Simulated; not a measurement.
Results of a calculation; reference values are marked as such.
Species: Fr+. Configuration: [Rn] (the NIST ground configuration). Level of theory: scalar-relativistic Kohn-Sham, PBE, spin-polarised, spherical densities, finite nucleus; Fermi nuclear charge, rms radius 5.6951 fm (a radial shooting solver on a logarithmic mesh with Libxc functionals).

Radial electron density D(r) = 4 pi r^2 rho(r):

r (bohr)  D(r) (e/bohr)
0.003413          72.17
0.004005          83.25
0.0047            94.33
0.005515          104.7
0.006472          113.6
0.007595          120.0
0.008913          123.3
0.01054           122.9
0.01237           119.5
0.01452           114.4
0.01704           110.1
0.01999           109.5
0.02346           115.0
0.02754           127.4
0.03257           145.1
0.03822           160.6
0.04486           168.0
0.05264           163.4
0.06177           149.5
0.07249           135.8
0.08507           132.9
0.1006            144.2
0.1181            157.6
0.1386            156.7
0.1626            135.6
0.1908            107.6
0.224             93.89
0.2628            100.5
0.3109            111.1
0.3648            104.2
0.4282            79.94
0.5024            53.92
0.5896            38.78
0.6919            33.50
0.812             29.99
0.9605            23.50
1.127             16.34
1.323             11.04
1.552             8.115
1.822             6.393
2.138             4.821
2.509             3.181
2.968             1.696
3.482            0.7578
4.087            0.2726
4.796           0.07651
5.628           0.01593
6.604          0.002334
7.75          0.0002288

D(r) has 4 maxima, at r = 0.00958, 0.0459, 0.127, 0.321 bohr, and minima at 0.0189, 0.0811, 0.228 bohr, inside which lie 1.86, 10.91, 30.04 electrons.

Run time: the run behind this took 12 s of wall time on one thread (processor not recorded).
